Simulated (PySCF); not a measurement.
Molecule: `OB(P)C1CC1`, C$_{3}$H$_{8}$BOP.

Atom-mapped SMILES (the numbers label the heavy atoms): `[OH:1][B:2]([PH2:3])[CH:4]1[CH2:5][CH2:6]1` (H(Xn): hydrogen on atom n). Ha(C5), Ha(C6) are cis to B2 on the ring; Hb(C5), Hb(C6) are trans to B2 on the ring.

Spin–spin couplings on one PBE0-D3(BJ)/def2-SVP geometry, PySCF 2.14, gas phase, non-relativistic, equivalent pairs averaged (spin–dipole term only in couplings to heteroatoms); isotopes 31P, 1H, 13C, 11B, 17O; functional B3LYP.

Problem. How do the couplings (Hz) change with the basis set? Times are CPU seconds on shared hosts with different chips, so compare them loosely. Far from the basis limit: 6-31G*, pcJ-0, def2-TZVP, cc-pVTZ.

Solution. 
```
basis set  functions  1J(P3,H(P3))  1J(C5,Hb(C5))  1J(C5,Ha(C5))  1J(C4,H(C4))  1J(B2,C4)  1J(O1,H(O1))  1J(B2,P3)  core-s
   6-31G*        104         189.5          173.5          172.1         161.0       97.4         -77.3       32.2      13
    pcJ-0        106         138.7          147.7          146.7         138.1       67.3         -49.8       -7.7      22
def2-TZVP        240         158.8          163.6          161.9         150.2       85.2         -71.8       34.0      73
  cc-pVTZ        296         135.0          153.7          151.2         141.6       75.9         -60.2       31.6     100
```

The Fermi-contact term samples the wavefunction at the nucleus, which is why sets with added tight s functions (names with J) are made for couplings.

Hardware for the timed runs behind this: one thread of Arm Neoverse N1 or Arm Neoverse V1. The machines were shared with other jobs.
